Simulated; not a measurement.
Results of a calculation; reference values are marked as such.
The nuclear charge of the protactinium ion Pa2+ is varied continuously with 89 electrons held in [Rn] 5f2 6d1. Code: a radial shooting solver on a logarithmic mesh with Libxc functionals. Model: scalar-relativistic Kohn-Sham, PBEsol, spin-polarised, spherical densities, point nucleus; open shells are filled with parallel spins first (spin-orbit coupling, left out, can overturn this in heavy ions). By the Hellmann-Feynman theorem dE/dZ = E(electron-nucleus)/Z, the electronic potential at the nucleus. The scalar-relativistic energy here is not variational (the density holds large components alone), so the two differ by a part that grows with Z.

Z,E (hartree),E(electron-nucleus)/Z (hartree),HOMO,e(HOMO) (eV),<r> HOMO (bohr)
90,-26440.7265,-741.444,5f,-4.370,1.975
90.5,-26817.8685,-748.335,5f,-9.516,1.692
91,-27198.5729,-755.248,6d,-14.480,2.764
91.5,-27582.8567,-762.195,6d,-19.151,2.590
92,-27970.7408,-769.180,6d,-24.210,2.448

The central difference of E at Z = 91 is -764.988 hartree, to compare with the third column; the second derivative is -14.3 hartree.

Run times: 5 timed runs behind this took 0.47 to 0.49 s of wall time each (median 0.49 s), on one thread (processor not recorded).
